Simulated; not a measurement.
The numbers below are computed, except where a source is named.
All-electron atom: Rg in [Rn] 5f14 6d10 7s1 (a chosen configuration; the ground configuration is not known). Code: a radial shooting solver on a logarithmic mesh with Libxc functionals. Model: Dirac Kohn-Sham, HCTH/407, spin-unpolarised, spherical densities, point nucleus. Some entries of the table are withheld. Estimate them.

| orbital | occ. | eigenvalue (eV) | <1/r> (bohr^-1) |
|---|---|---|---|
| 1s1/2 | 2 | -188112.4 | 187.4 |
| 2s1/2 | 2 | -38074.22 | 49.92 |
| 2p1/2 | 2 | -36861.40 | (1) |
| 2p3/2 | 4 | -26509.19 | (2) |
| 3s1/2 | 2 | -10163.74 | 17.40 |
| 3p1/2 | 2 | -9628.475 | (3) |
| 3p3/2 | 4 | -7128.443 | (4) |
| 3d3/2 | 4 | -6377.694 | 11.48 |
| 3d5/2 | 6 | -5947.770 | 10.64 |
| 4s1/2 | 2 | -2881.699 | 7.366 |
| 4p1/2 | 2 | -2631.379 | 7.215 |
| 4p3/2 | 4 | -1921.196 | 5.304 |
| 4d3/2 | 4 | -1557.160 | 5.139 |
| 4d5/2 | 6 | -1441.959 | 4.840 |
| 4f5/2 | 6 | -963.2446 | 4.627 |
| 4f7/2 | 8 | -929.4466 | 4.515 |
| 5s1/2 | 2 | -735.7722 | 3.385 |
| 5p1/2 | 2 | -626.7523 | 3.257 |
| 5p3/2 | 4 | -424.7914 | 2.516 |
| 5d3/2 | 4 | -273.2467 | 2.313 |
| 5d5/2 | 6 | -244.6594 | 2.189 |
| 6s1/2 | 2 | -127.1828 | 1.488 |
| 6p1/2 | 2 | -89.1480 | 1.363 |
| 5f5/2 | 6 | -66.7832 | 1.807 |
| 5f7/2 | 8 | -60.9078 | 1.759 |
| 6p3/2 | 4 | -48.5745 | 1.040 |
| 7s1/2 | 1 | -8.5948 | 0.5045 |
| 6d3/2 | 4 | -8.3917 | 0.7493 |
| 6d5/2 | 6 | -5.6079 | 0.6798 |
| 7p1/2 | 0 | -2.4375 | 0.3572 |

Answer. 
(1) 2p1/2 <1/r> (bohr^-1): 49.50
(2) 2p3/2 <1/r> (bohr^-1): 28.44
(3) 3p1/2 <1/r> (bohr^-1): 17.19
(4) 3p3/2 <1/r> (bohr^-1): 11.58

Timing: the run behind this needed 0.26 s (wall time) on one thread (processor not recorded).
